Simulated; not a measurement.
Dynamic dipole polarisability and lines of the silver ion Ag+, [Kr] 4d10. Method: scalar-relativistic Kohn-Sham, exchange-only LDA, spin-polarised, spherical densities, finite nucleus; Fermi nuclear charge, rms radius of each element as measured or else 0.836 A^(1/3) + 0.57 fm; computed with a radial shooting solver on a logarithmic mesh with Libxc functionals. Time-dependent linear response with the Hartree and adiabatic exchange-only LDA kernel, continuum included through the Sternheimer equations, no spin-orbit coupling, so fine structure and intercombination lines are absent. Lines are the poles of the dipole polarisability below minus the highest occupied eigenvalue, found on a grid refined at the orbital gaps; the lowest seven at most are given, and weak or close lines can be missed. The first line takes the name of the lowest orbital gap if no other gap lies below it; otherwise a line is named after a gap within 0.6 % of it, if that gap stands alone.

| photon energy (eV) | alpha (bohr^3) |
|---|---|
| 0 | 11.39 |
| 0.714 | 11.43 |
| 2.143 | 11.70 |
| 3.571 | 12.32 |
| 5.000 | 13.52 |
| 6.428 | 16.00 |
| 7.856 | 23.13 |
| 9.285 | 311.2 |
| 10.713 | -5.313 |
| 12.142 | 5.082 |

Lines (eV, oscillator strength): 9.355 (132.5 nm, 4d-5p), f = 0.534; 12.757 (97.19 nm, 4d-6p), f = 0.0399. Higher lines, where found, are left out when the end of the mesh affects them. Those listed give 41 % of the static polarisability (sum of f/w^2). Orbital energy gaps for comparison: 4d-5p 8.848 eV; 4d-6p 12.694 eV. At laser wavelengths: 1550 nm 11.44, 1064 nm 11.48, 780 nm 11.56, 532 nm 11.76, 355 nm 12.28, 266 nm 13.16, 193 nm 15.99 bohr^3.

Time and hardware: the run behind this needed 7 s of wall time on one thread (processor not recorded).
